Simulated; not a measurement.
Consider the silylene formation by 1,1-elimination: `FC1([SiH3])COC1` → `FC1COC1` + `[SiH2]`.

Program: an electronic-structure code. Geometries: PBE0-D4/def2-TZVP. ΔE: electronic, gas phase. CCSD(T)/CBS adds triple-zeta CCSD(T) − MP2 to the extrapolated MP2 energy (def2 sets, frozen cores). This one scheme is used for every species. Functionals use def2-TZVPP.

`FC1([SiH3])COC1`:

Z-matrix (Å, degrees):
```
C
Si 1 1.897
C 1 1.532 2 117.3
C 1 1.532 2 117.3 3 -97.6
F 1 1.389 2 109.0 3 131.2
H 2 1.486 1 107.7 3 48.8
H 2 1.485 1 109.4 3 -70.7
H 2 1.485 1 109.4 3 168.3
O 3 1.432 1 91.4 2 -107.0
H 3 1.097 1 111.5 2 138.0
H 3 1.094 1 118.4 2 9.2
H 4 1.097 1 111.5 2 -138.0
H 4 1.094 1 118.4 2 -9.1
```

`FC1COC1`:

```xyz
10

F    -0.621    0.783   -1.620
C     0.100   -0.004   -0.759
C    -0.714   -0.778    0.271
O     0.071   -0.228    1.339
C     0.698    0.707    0.449
H     0.799   -0.598   -1.350
H    -1.758   -0.449    0.310
H    -0.665   -1.869    0.241
H     0.306    1.724    0.569
H     1.786    0.710    0.549
```

`[SiH2]`:

Z-matrix (Å, degrees):
```
Si
H 1 1.525
H 1 1.525 2 91.2
```

| species | ωB97M-V energy (Eh) |
| --- | --- |
| `FC1([SiH3])COC1` | -583.03314 |
| `FC1COC1` | -292.36353 |
| `[SiH2]` | -290.58864 |

(1) Work out ΔE.

Largest T1 diagnostic among the species: 0.014.

Answers

(1) ΔE = (-292.36353) + (-290.58864) − (-583.03314) = 0.08097 Eh = +212.6 kJ/mol. CCSD(T)/CBS gives +216.4 kJ/mol.

In def2-TZVPP, CCSD(T) changes the Hartree–Fock value by +21.5 kJ/mol (the triples alone add +6.2 kJ/mol) and MP2 changes it by +40.9 kJ/mol. The D4 term adds +16.2 kJ/mol with B3LYP and +8.9 kJ/mol with PBE0; it sums over pairs of atoms, weighted by their polarisabilities, and B3LYP, whose exchange is more repulsive, gets the larger term.

B3LYP here is the variant with VWN-RPA as its local correlation; programs differ in this.

Wall-clock times of runs on species here (3 to 13 atoms): B97M-V/def2-TZVPP single point, 0.65 s on 2 threads; PBE0-D4/def2-TZVP relaxation (3 runs), 1.3 to 18 s each on 2 to 4 threads, plus one NVIDIA H100 GPU for one of the runs. They ran on AMD EPYC 7R13 or Arm Neoverse V2 (where recorded). Some hosts and some GPUs were shared with other jobs. The program was a development build.
